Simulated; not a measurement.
Input (CCSD(T)/def2-QZVPP):
A basis named .json is the Basis Set Exchange file of that set.

Input:
```yaml
crystal:
  periodic: [false, false, false]
  atoms:
    - {symbol: K, position_ang: [-0.00000000, -0.00000000, -2.44005390]}
    - {symbol: I, position_ang: [0.00000000, 0.00000000, 0.87473631]}
basis:
  gaussian:
    orbitals: def2-QZVPP.json
total_charge: -1
magnetization: {spin_polarized: true, initial_magnetization: 1}
correlation: {method: ccsd_t, electrons: outside_noble_gas}
```

Output:

```
Functional definition: HF
integrals: 0.60 GiB planned
936 factors; integrals over basis functions are off by at most 6.6e-4 eV
mean field: 0.68 GiB planned
mean field evaluation 1: about -24379.3971 eV, gradient 7.6e0 eV
mean field evaluation 2: about -24379.4324 eV, gradient 7.6e0 eV
mean field evaluation 4: about -24379.8245 eV, gradient 8.0e-1 eV
mean field evaluation 8: about -24379.8576 eV, gradient 1.4e-1 eV
mean field evaluation 16: about -24379.8586 eV, gradient 1.7e-6 eV
mean field evaluation 32: about -24378.8131 eV, gradient 8.4e-3 eV
mean field evaluation 64: about -24378.8123 eV, gradient 1.3e-2 eV
mean field evaluation 96: about -24379.8544 eV, gradient 2.9e-1 eV
mean field evaluation 128: about -24378.3077 eV, gradient 8.2e-2 eV
mean field evaluation 160: about -24377.6741 eV, gradient 4.9e-3 eV
mean field evaluation 192: about -24376.9470 eV, gradient 7.9e0 eV
mean field evaluation 224: about -24378.7844 eV, gradient 8.0e-1 eV
mean field evaluation 256: about -24378.3090 eV, gradient 5.6e-3 eV
mean field evaluation 288: about -24377.2892 eV, gradient 9.0e-3 eV
mean field evaluation 320: about -24375.8750 eV, gradient 1.7e0 eV
mean field evaluation 352: about -24376.0072 eV, gradient 3.0e-1 eV
mean field evaluation 384: about -24375.9525 eV, gradient 6.4e-1 eV
mean field evaluation 416: about -24375.9528 eV, gradient 2.6e-3 eV
mean field evaluation 448: about -24375.7205 eV, gradient 3.4e-1 eV
mean field evaluation 480: about -24375.5433 eV, gradient 2.7e-2 eV
mean field evaluation 512: about -24375.4797 eV, gradient 6.3e-1 eV
mean field evaluation 544: about -24379.8583 eV, gradient 6.7e-2 eV
mean field evaluation 576: about -24378.3053 eV, gradient 4.7e-1 eV
mean field evaluation 608: about -24377.6719 eV, gradient 3.2e-1 eV
mean field evaluation 640: about -24377.2899 eV, gradient 1.8e-1 eV
mean field evaluation 672: about -24378.3090 eV, gradient 8.6e-4 eV
mean field -24379.85863126 eV, -895.9432794371 hartree, gradient 5.3e-6 eV, S^2 0.750123; 10 other end points of the search recorded, 0 dependent functions left out
determinant -24379.85863126 eV, -895.9432794371 hartree, with singles and doubles -24384.84200432 eV, -896.1264150191 hartree
determinant -24378.81315716 eV, -895.9048589727 hartree, with singles and doubles -24383.80552822 eV, -896.0883252249 hartree
determinant -24378.30901942 eV, -895.8863322525 hartree, with singles and doubles -24383.36488947 eV, -896.0721320498 hartree
determinant -24377.67414042 eV, -895.8630008794 hartree, with singles and doubles -24382.68420670 eV, -896.0471174195 hartree
determinant -24377.28922262 eV, -895.8488554111 hartree, with singles and doubles -24382.28575568 eV, -896.0324746143 hartree
18 core orbitals not correlated
reference -24379.85863126 eV, -895.9432794371 hartree; 5, 4 occupied and 129, 130 virtual orbitals, 936 factors
second order -4.53812823 eV of doubles, -0.00000000 eV of singles
coupled cluster: 1.16 GiB planned
cycle   1  -4.93463235 eV  change   -1.5e-1 eV  update   1.3e-2
cycle   2  -4.93965723 eV  change   -5.0e-3 eV  update   4.4e-3
cycle   3  -4.93946880 eV  change    1.9e-4 eV  update   2.4e-3
cycle   4  -4.93933930 eV  change    1.3e-4 eV  update   1.3e-3
cycle   5  -4.93956255 eV  change   -2.2e-4 eV  update   5.2e-4
cycle   6  -4.93959488 eV  change   -3.2e-5 eV  update   1.7e-4
cycle   7  -4.93958466 eV  change    1.0e-5 eV  update   5.7e-5
cycle   8  -4.93959062 eV  change   -6.0e-6 eV  update   1.8e-5
cycle   9  -4.93959015 eV  change    4.7e-7 eV  update   6.7e-6
perturbative correction -0.22129917 eV, -0.0081325946 hartree
Total energy: -24385.01952058 eV, -896.1329386215 hartree
```
